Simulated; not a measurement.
Mt, 109 electrons, occupied as [Rn] 5f14 6d6 7s2 7p1 (a chosen configuration; the ground configuration is not known). Calculated with a radial shooting solver on a logarithmic mesh with Libxc functionals: scalar-relativistic Kohn-Sham, PBE, spin-polarised, spherical densities, point nucleus; open shells are filled with parallel spins first (spin-orbit coupling, left out, can overturn this in heavy ions).

Local quantities along the radius. ELF = 1/(1 + alpha^2) is the electron localisation function; alpha = (tau - tau_W)/tau_unif compares the Pauli kinetic energy density with that of the uniform gas (summed over spins). tau is taken from the large components.

r (bohr),ELF,alpha
0.00145,0.999,0.02471
0.002013,0.999,0.03568
0.002794,0.997,0.05596
0.003879,0.991,0.09770
0.005385,0.964,0.1943
0.007475,0.840,0.4370
0.01038,0.514,0.9733
0.0144,0.332,1.419
0.02,0.505,0.9895
0.02776,0.737,0.5980
0.03853,0.680,0.6857
0.05349,0.371,1.302
0.07426,0.509,0.9816
0.1031,0.690,0.6696
0.1431,0.369,1.306
0.1986,0.561,0.8843
0.2758,0.663,0.7133
0.3828,0.291,1.562
0.5314,0.628,0.7704
0.7377,0.533,0.9367
1.024,0.470,1.062
1.422,0.506,0.9872
1.973,0.438,1.133
2.74,0.446,1.115
3.803,0.321,1.454
5.279,0.179,2.143
7.329,0.085,3.271
10.17,0.011,9.472
14.12,0.000,65.89

On this mesh the ELF has minima near r = 0.014, 0.063, 0.17, 0.38 bohr, which separate the shells, and maxima near 0.033 (0.75), 0.10 (0.69), 0.23 (0.70), 0.53 (0.63), 1.2 (0.51), 2.7 (0.45).

Run time: the run behind this took 0.44 s (wall time) on one thread of Arm Neoverse V2. The host was shared with other jobs.
